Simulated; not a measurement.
Mulliken charges of C2H3ClFNSi, SMILES `C[Si](F)(Cl)C#N` from B3LYP/def2-TZVPP (PBE0-D4/def2-TZVP geometry).

| atom | x (Å) | y (Å) | z (Å) | charge (e) |
| --- | --- | --- | --- | --- |
| C1 | -0.426 | -0.888 | 0.804 | -0.384 |
| Si2 | 0.477 | 0.026 | -0.503 | 0.758 |
| F3 | 2.043 | -0.048 | -0.279 | -0.288 |
| Cl4 | 0.059 | -0.657 | -2.364 | -0.199 |
| C5 | 0.042 | 1.820 | -0.473 | -0.271 |
| N6 | -0.269 | 2.927 | -0.421 | 0.015 |
| H7 | -0.173 | -0.486 | 1.788 | 0.124 |
| H8 | -1.504 | -0.794 | 0.654 | 0.125 |
| H9 | -0.162 | -1.947 | 0.777 | 0.120 |

Problem. By hand: the dipole of these point charges (1 e Å = 4.8032 D).

Solution. Σ q r = (-0.319, -0.337, 0.379) e Å, of length 0.599 e Å = 2.88 D.

Problem. How does the dipole of the full density compare? (An estimate is asked.)

Solution. The program gave: (-0.148, -0.686, 0.256) e Å, 3.59 D; the point charges give 0.80 times that, at 33° from its direction.

Point charges leave out the atoms' own dipoles, such as those of lone pairs, and Mulliken's split depends on the basis, so the two needn't agree.

B3LYP here is the variant with VWN-RPA as its local correlation; programs differ in this.

Wall-clock times of runs on this molecule (9 atoms): PBE0-D4/def2-TZVPP single point, 5.5 s on 2 threads; PBE0-D4/def2-TZVP vibrational analysis, 1.8 min on one NVIDIA H100 GPU, with 2 threads. The processor was AMD EPYC 7R13. The hosts and some GPUs were shared, so the times are rough. The program was a development build.
